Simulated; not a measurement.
A nudged elastic band was laid between two geometries of CH4AlCl2F (9 atoms, charge 0, multiplicity 1).

Theory: RKS PBE0/def2-SVP.

```
movable images  : 7
climbing image  : yes
spring          : 5.0 eV/Å²
optimiser       : quadratic models (default)
start path      : through a guess of the saddle point
force threshold : 0.05 eV/Å
iteration limit : 60
end points      : relaxed
```

First end point:

```xyz
9
Properties=species:S:1:pos:R:3
Al 0.016 0.024 0.027
F 0.027 0.161 1.722
Cl 1.830 0.605 -0.870
C -1.670 -0.037 -0.914
H -2.419 -0.626 -0.363
H -2.075 0.981 -1.041
H -1.559 -0.472 -1.919
Cl 0.433 -2.461 0.726
H 0.361 -1.688 1.782
```

Last end point:

```xyz
9
Properties=species:S:1:pos:R:3
Al 0.096 -0.449 -0.202
F -0.013 -0.101 1.782
Cl 1.817 0.629 -0.771
C -1.660 -0.083 -0.914
H -2.444 -0.647 -0.383
H -1.903 0.990 -0.849
H -1.712 -0.365 -1.979
Cl 0.542 -2.469 0.503
H 0.221 -1.018 1.961
```

Question: Which bonds break or form, and what moves?

Answer: Bonds broken: Cl8–H9. Bonds formed: F2–H9.

Question: What energy profile does the band end with?

Answer: The run converged. The highest image is number 3 of 0 to 8, 0.076 eV above the first end and 0.194 eV above the last; the last end lies 0.118 eV below the first. A vibrational analysis at the climbing image gives one clearly imaginary mode, 425i cm⁻¹: a first-order saddle point. The orbitals stay closed-shell, which can raise the energy where a bond breaks towards radicals; this wasn't checked here.

```
image  path coordinate (Å)  energy (eV)  Cl8–H9 (Å)  F2–H9 (Å)
    0                 0.00        0.000        1.31       1.88
    1                 0.18        0.010        1.33       1.69
    2                 0.37        0.042        1.37       1.49
    3                 0.55        0.076        1.47       1.28
    4                 0.69        0.040        1.59       1.14
    5                 0.83       -0.036        1.74       1.04
    6                 0.97       -0.092        1.89       0.99
    7                 1.11       -0.115        2.02       0.97
    8                 1.25       -0.118        2.08       0.96
```

Question: What is the geometry of the highest image?

Answer: 
```xyz
9
Properties=species:S:1:pos:R:3
Al 0.048 -0.189 -0.040
F 0.027 -0.078 1.756
Cl 1.839 0.620 -0.789
C -1.668 -0.055 -0.908
H -2.443 -0.621 -0.368
H -1.995 0.996 -0.967
H -1.621 -0.441 -1.939
Cl 0.478 -2.418 0.718
H 0.279 -1.329 1.687
```

Question: What are the harmonic wavenumbers there?

Answer: 425i, 73, 102, 140, 171, 185, 344, 495, 545, 651, 689, 711, 838, 935, 1223, 1420, 1422, 1547, 3056, 3158, 3166 cm⁻¹.

Time of the run: 4.9 min on 2 threads of Arm Neoverse V2, on a shared host, peak memory 0.25 GiB.
